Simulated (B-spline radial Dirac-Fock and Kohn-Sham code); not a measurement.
**Levels of muonic ²⁰²Fr**

Nucleus: ²⁰²Fr, Fermi distribution (skin thickness 2.3 fm), rms radius 5.5505 fm (measured, Angeli and Marinova 2013).

Model: the Dirac equation of a negative muon with reduced mass in the field of a spherical finite nucleus, with the Uehling potential to all orders; nuclear polarisation, deformation, hyperfine structure, self-energy, higher-order vacuum polarisation, relativistic recoil and electron screening are left out. Program: an atomic code on a B-spline grid.

| level | binding (keV) | point nucleus, no QED (keV) | vacuum polarisation (keV) | ⟨r⟩ (fm) |
| --- | --- | --- | --- | --- |
| 1s1/2 | 11510 | 24010 | 72.512 | 8.0 |
| 2s1/2 | 3985 | 6184 | 21.645 | 23.2 |
| 2p1/2 | 5391 | 6184 | 36.604 | 14.6 |
| 2p3/2 | 5177 | 5462 | 33.738 | 15.3 |
| 3s1/2 | 1966 | 2664 | 8.546 | 47.4 |
| 3p1/2 | 2401 | 2664 | 12.318 | 36.2 |
| 3p3/2 | 2346 | 2449 | 11.725 | 37.0 |
| 3d3/2 | 2454 | 2449 | 12.370 | 29.3 |
| 3d5/2 | 2401 | 2392 | 11.527 | 30.3 |
| 4d3/2 | 1376 | 1374 | 5.382 | 59.2 |
| 4d5/2 | 1354 | 1350 | 5.067 | 60.4 |
| 4f5/2 | 1355 | 1350 | 4.475 | 51.5 |
| 4f7/2 | 1343 | 1339 | 4.333 | 52.2 |

Question: By how much does the finite nuclear size lower the 1s binding energy?

Answer: By 12570 keV, 52.35 % of the point-nucleus value (point value plus vacuum polarisation less the binding energy). The 1s orbit has ⟨r⟩ = 8.0 fm.

Values without a named source are computed, but for edge energies of neutral atoms, which are taken from tables.
